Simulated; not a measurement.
Basis sets compared for diborane 1,2-di Et (C4H14B2). The state is a singlet with charge 0. Geometry B3LYP-D4/def2-SVP. The program on 4 threads of Intel Xeon on a shared host; times are rough, and most runs start from earlier orbitals.

| atom | x (Å) | y (Å) | z (Å) |
| --- | --- | --- | --- |
| B1 | -0.8995 | -0.7187 | -0.6206 |
| B2 | -0.9487 | 0.3059 | 0.8609 |
| C3 | 0.4003 | -0.9106 | -1.5080 |
| C4 | 0.2045 | -0.4314 | -2.9554 |
| C5 | 0.3093 | 1.0908 | 1.4226 |
| C6 | 0.7157 | 0.6235 | 2.8296 |
| H7 | -1.9364 | -1.2573 | -0.9239 |
| H8 | -1.1950 | 0.5702 | -0.4193 |
| H9 | -2.0104 | 0.3542 | 1.4334 |
| H10 | -0.6918 | -0.9916 | 0.6646 |
| H11 | 1.2790 | -0.4117 | -1.0651 |
| H12 | 0.6402 | -1.9908 | -1.5172 |
| H13 | 1.0984 | -0.6142 | -3.5739 |
| H14 | -0.0047 | 0.6511 | -2.9967 |
| H15 | -0.6439 | -0.9436 | -3.4383 |
| H16 | 1.1753 | 1.0217 | 0.7426 |
| H17 | 0.0426 | 2.1637 | 1.4637 |
| H18 | -0.1201 | 0.7148 | 3.5427 |
| H19 | 1.5592 | 1.2092 | 3.2301 |
| H20 | 1.0258 | -0.4354 | 2.8281 |

Another isomer (singlet) lies 0.95 eV lower at PBE0-D4/def2-TZVP; other spin states weren't run for this one.

Binding counts from free atoms (B doublet, C triplet, H doublet) in the same basis, without a counterpoise term.

```json
{"level": "PBE-D4/def2-SVP", "functions": "154", "energy (Eh)": "-210.0738", "HOMO (eV)": "-6.92", "LUMO (eV)": "-1.30", "binding per atom (eV)": "3.98", "wall time": "1.5 s"}
{"level": "PBE0-D4/def2-SVP", "functions": "154", "energy (Eh)": "-210.1343", "HOMO (eV)": "-8.32", "LUMO (eV)": "-0.32", "binding per atom (eV)": "3.96", "wall time": "1.9 s"}
```

(1) Estimate the rows for PBE-D4/def2-TZVP (with forces), PBE0-D4/def2-TZVP.

Results:

(1) 
```
                         level  functions  energy (Eh)  HOMO (eV)  LUMO (eV)  binding per atom (eV)  wall time
PBE-D4/def2-TZVP (with forces)        270    -210.3026      -7.01      -1.40                   3.95      3.6 s
             PBE0-D4/def2-TZVP        270    -210.3548      -8.36      -0.41                   3.92      4.7 s
```
